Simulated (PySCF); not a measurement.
## Telling isomers of C₉H₉PSi apart by NMR

[PySCF: coordinates at the GFN2-xTB level; GIAO PBE0/pcSseg-1 shieldings; no solvent model; non-relativistic Hamiltonian; single conformer; equivalent nuclei averaged]

Referencing at the same level of theory: $^{1}$H and $^{13}$C against TMS. Splittings of carbon signals by F and P are missing where no couplings were computed. Where no couplings were computed, multiplicities follow the n + 1 count of equivalent neighbours, and m marks all less simple cases (inequivalent or close neighbours, rings, F or P nearby). Shifts are as computed. Against solution values, carbons near 30 ppm lie about +3 ppm off and those near 130 ppm about +5 ppm (rms about the fit 2.1 ppm; single classes can miss by 10 ppm). Of 1328 compounds with measured shifts, 309 miss one by over three times the rms of a fit or turn the order of signals round; such compounds aren't used in these exercises. Signals without a measured value on file couldn't be tested in this way; 1H shifts scatter by 0.2 ppm about their fit, and single ones miss by 0.5 ppm.

(1) Tabulate the signals of `[SiH3]c1ccpc2ccccc12`, `[SiH3]c1cpc2ccccc2c1` and their relative energies.

(2) What is the quickest way to tell [SiH3]c1ccpc2ccccc12 from [SiH3]c1cpc2ccccc2c1?

## Answers

(1) 
| SMILES | carbon types | δC | δH | E rel. (kcal/mol) |
| --- | --- | --- | --- | --- |
| [SiH3]c1ccpc2ccccc12 | 3×C 6×CH | 168.8, 159.7, 143.9, 142.2, 142.0, 138.2, 137.7, 134.3, 129.3 | 9.62 (m, 1H), 8.78 (m, 1H), 8.55 (m, 1H), 8.40 (m, 1H), 8.14 (m, 1H), 7.94 (m, 1H), 4.93 (s, 3H) | 1.0 |
| [SiH3]c1cpc2ccccc2c1 | 3×C 6×CH | 175.8, 160.5, 144.7, 140.5, 138.3, 137.3, 136.2, 134.5, 130.3 | 9.79 (m, 1H), 8.72 (m, 1H), 8.48 (m, 1H), 8.31 (m, 1H), 8.08 (m, 1H), 7.91 (m, 1H), 4.76 (s, 3H) | 0.0 |

Energies are electronic energies at PBE0/pcSseg-1 on these geometries, without zero-point or thermal terms, each for the one conformer computed, which needn't be the lowest.

(2) Both give the same number of carbon signals, with the same numbers of each carbon type, so the positions decide. The first has a ring CH next to a ring phosphorus at 168.8 ppm, the second a ring CH next to a ring phosphorus at 175.8 ppm.

Timing: of two timed runs behind this (PBE0/pcSseg-1 NMR shielding; inputs of 20 atoms), the shorter needed 55 s of wall time and the longer 61 s, on one thread of Arm Neoverse V2. The hosts were shared with other jobs.
